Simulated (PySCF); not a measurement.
**Correlation energy of Cs⁻ (caesium, charge -1)**

[Xe] 6s2, closed-shell 1S. Computed with PySCF 2.14 in aug-cc-pwCVTZ-X2C with one added diffuse shell each of s, p, d, f type (12s11p9d5f, 125 functions), with scalar relativity by spin-free X2C-1e. Frozen: [Xe]; 2 electrons correlated.

With two correlated electrons CCSD is exact within the correlated space (frozen core and kept virtual orbitals).

| level | correlation energy (mhartree) |
| --- | --- |
| CCSD | -18.73 |

Diagnostics: T1 = 0.064, D1 = 0.0904, largest double amplitude 0.124.

T1 exceeds 0.03, a sign that the reference determinant is poor.

Cost of the coupled-cluster step: roughly 18 core-seconds, for 2 correlated electrons.

Iterations:

```
CC2 = 0
CCSD nocc = 1, nmo = 98
frozen orbitals [0, 1, 2, 3, 4, 5, 6, 7, 8, 9, 10, 11, 12, 13, 14, 15, 16, 17, 18, 19, 20, 21, 22, 23, 24, 25, 26]
max_cycle = 100
direct = 0
conv_tol = 1e-08
conv_tol_normt = 1e-06
diis_space = 8
diis_start_cycle = 0
Init t2, MP2 energy = -7783.11334676872  E_corr(MP2) -0.0126269414960627
Init E_corr(CCSD) = -0.012626941606019
cycle = 1  E_corr(CCSD) = -0.0146574360220753  dE = -0.00203049442  norm(t1,t2) = 0.072247
cycle = 2  E_corr(CCSD) = -0.0163282132915757  dE = -0.00167077727  norm(t1,t2) = 0.0437666
cycle = 3  E_corr(CCSD) = -0.0184481818616246  dE = -0.00211996857  norm(t1,t2) = 0.0285062
cycle = 4  E_corr(CCSD) = -0.0186603056842766  dE = -0.000212123823  norm(t1,t2) = 0.00775073
cycle = 5  E_corr(CCSD) = -0.0187073685487571  dE = -4.70628645e-05  norm(t1,t2) = 0.00490076
cycle = 6  E_corr(CCSD) = -0.0187298439865456  dE = -2.24754378e-05  norm(t1,t2) = 0.00217997
cycle = 7  E_corr(CCSD) = -0.0187419371120294  dE = -1.20931255e-05  norm(t1,t2) = 0.000992523
cycle = 8  E_corr(CCSD) = -0.0187188319895814  dE = 2.31051224e-05  norm(t1,t2) = 0.000390677
cycle = 9  E_corr(CCSD) = -0.0187254810486958  dE = -6.64905911e-06  norm(t1,t2) = 0.000225876
cycle = 10  E_corr(CCSD) = -0.01872741106697  dE = -1.93001827e-06  norm(t1,t2) = 6.8112e-05
cycle = 11  E_corr(CCSD) = -0.0187275824036117  dE = -1.71336642e-07  norm(t1,t2) = 2.50176e-05
cycle = 12  E_corr(CCSD) = -0.0187274338633992  dE = 1.48540212e-07  norm(t1,t2) = 1.04621e-05
cycle = 13  E_corr(CCSD) = -0.0187274513850789  dE = -1.75216797e-08  norm(t1,t2) = 3.03202e-06
cycle = 14  E_corr(CCSD) = -0.0187274611215102  dE = -9.73643125e-09  norm(t1,t2) = 1.04671e-06
cycle = 15  E_corr(CCSD) = -0.0187274549821426  dE = 6.13936759e-09  norm(t1,t2) = 4.17564e-07
CCSD converged
E(CCSD) = -7783.119447282209  E_corr = -0.01872745498214259
```
